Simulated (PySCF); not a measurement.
**Core binding energy against partial charge**

Species: B(CNMe)Me3, C5H12BN.
Structure used (PBE0-D3(BJ)/def2-SVP), in Å, numbered top down from 1:
```
atom  x, y, z in Å
B1    -0.0056    0.0042   -0.7998
C2     0.0040   -0.0063    0.7841
N3     0.0080   -0.0117    1.9469
C4     0.0110   -0.0187    3.3525
H5     0.5275    0.8751    3.7307
H6     0.5281   -0.9160    3.7218
H7    -1.0219   -0.0208    3.7293
C8     1.5624    0.0123   -1.2692
H9     1.5785    0.0218   -2.3725
H10    2.1236   -0.8817   -0.9484
H11    2.1221    0.9012   -0.9325
C12   -0.8000    1.3664   -1.2390
H13   -0.8195    1.4001   -2.3419
H14   -0.3101    2.2945   -0.8990
H15   -1.8496    1.3959   -0.9001
C16   -0.7883   -1.3579   -1.2599
H17   -1.8355   -1.4067   -0.9161
H18   -0.2848   -2.2857   -0.9391
H19   -0.8126   -1.3726   -2.3631
```

Binding energies: delta-SCF UKS SCAN, pcX-2 on the ionised atom, pcseg-1 elsewhere, spin-free X2C in PySCF 2.14.0. Charges: PBE0/pcSseg-1 ground-state density, for the ionised atom.

| atom | environment | C 1s (eV) | Mulliken (e) | IAO (e) | Hirshfeld (e) | ESP (e) |
| --- | --- | --- | --- | --- | --- | --- |
| C8 | carbon bonded to B and 3 H | 288.83 | -0.454 | -0.520 | -0.196 | -0.681 |
| C2 | carbon bonded to B and N | 292.57 | +0.280 | +0.296 | +0.176 | -0.186 |
| C4 | carbon bonded to N and 3 H | 293.69 | -0.051 | -0.307 | -0.016 | -0.427 |

How well does each charge scheme correlate with the binding energies over these sites?

Mulliken: r = 0.77, slope 5.3 eV per e; ESP: r = 0.75, slope 7.7 eV per e; Hirshfeld: r = 0.72, slope 9.9 eV per e; IAO: r = 0.53, slope 3.2 eV per e. On 3 points no scheme stands out.

The point-charge model writes a binding energy as kq + V + constant, with V the potential of the other atoms' charges at the site. What does it give with the IAO charges?

V = Σ 14.40 eV Å × q/r over all other atoms: +4.51 eV at C8, -3.78 eV at C2, +6.51 eV at C4. Fitting binding energy − V to q gives k = 14.8 eV per e and leaves an rms residual of 0.13 eV, against 1.77 eV for the fit on q alone. The model has no term for differences in relaxation between sites.

Geometry: PBE0-D3(BJ)/def2-SVP; no solvent, vibrations or thermal averaging.

Of two timed runs behind this (inputs of 19 atoms), the shorter needed 32 s of wall time and the longer 76 s, on one thread of Arm Neoverse V1. For example: PBE0/pcSseg-1 NMR shielding, 32 s. The hosts were shared with other jobs.
